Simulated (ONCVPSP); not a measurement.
# Pseudopotential generation for tellurium (Te): ONCV, PBEsol, fully relativistic.

Te, optimised norm-conserving Vanderbilt (ONCV), made with ONCVPSP 4.0.1 (PBEsol, fully relativistic). Core [Kr] 4d10, reference 5s2 5p3.5 (charge +0.5). Waves: 5s: rc 1.60 bohr, ncon 4, nbas 8, qcut 3.9 1/bohr, 2 projectors, debl 1.5 Ha; 5p: rc 1.90 bohr, ncon 4, nbas 7, qcut 5.2 1/bohr, 2 projectors, debl 1.6 Ha. Local part: polynomial inside 1.05 bohr (lpopt 5, dvloc0 2 Ha). Core correction: none.

Open shells are filled in proportion to 2j + 1.

All-electron outer shells of the reference configuration (PBEsol, scalar-relativistic, ld1.x):

```tsv
shell	level (eV)	outermost node (bohr)	outermost maximum (bohr)
4p	-118.58	0.38	0.74
4d	-45.92	0.36	0.81
5s	-19.19	0.91	1.77
5p	-9.71	1.00	2.14
```

Q: Does the generator finish with these settings?

A: No. ONCVPSP 4.0.1 stopped with "ERROR pspot: first pseudo wave function has node, program will stop": the optimised pseudo-wave of the first projector has a node, so the radial equation cannot be inverted for a potential. It happened in the s channel.

Run time: the ONCVPSP run behind this lasted 0.37 s of wall time on one thread (processor not recorded).
